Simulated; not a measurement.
Dispersion coefficients C6 (hartree bohr^6) between ground-configuration atoms and ions, from the Casimir-Polder integral (3/pi) of alpha_A(iw) alpha_B(iw). Calculated with a radial shooting solver on a logarithmic mesh with Libxc functionals: non-relativistic Kohn-Sham, exchange-only LDA, spin-unpolarised, spherical densities, point nucleus. Response by self-consistent Sternheimer equations with the Hartree and adiabatic exchange-only LDA kernel. For heavy and open-shell atoms this level of theory can miss by tens of per cent.

C6       O+    Tm+     Au     Zr     Mg    Al+   Cm3+   Ne2+    No+
O+    5.614
Tm+   45.69  657.6
Au    46.87  586.3  540.3
Zr    73.28   1090  969.9   1818
Mg    43.49  674.4  596.6   1129  703.3
Al+   21.71  271.6  253.0  454.1  281.0  121.7
Cm3+  18.57  144.4  149.5  229.3  135.2  68.45  62.03
Ne2+  2.418  17.11  18.05  26.50  15.37  8.025  8.241  1.141
No+   53.62  778.1  690.8   1287  795.4  318.0  169.8  20.22  922.2

Static polarisabilities (bohr^3): O+ ([He] 2s2 2p3) 2.718, Tm+ ([Xe] 4f13 6s1) 79.27, Au ([Xe] 4f14 5d10 6s1) 60.18, Zr ([Kr] 4d2 5s2) 128.0, Mg ([Ne] 3s2) 77.81, Al+ ([Ne] 3s2) 24.09, Cm3+ ([Rn] 5f7) 8.217, Ne2+ ([He] 2s2 2p4) 0.8825, No+ ([Rn] 5f14 7s1) 98.34. The combination rule 2 Ca Cb / ((alpha_b/alpha_a) Ca + (alpha_a/alpha_b) Cb) gives 252.8 for Al+-Au, against 253.0 from the integral.

Run times: 9 timed runs behind this needed 0.12 to 2.6 s of wall time each (median 0.68 s), on one thread (processor not recorded).
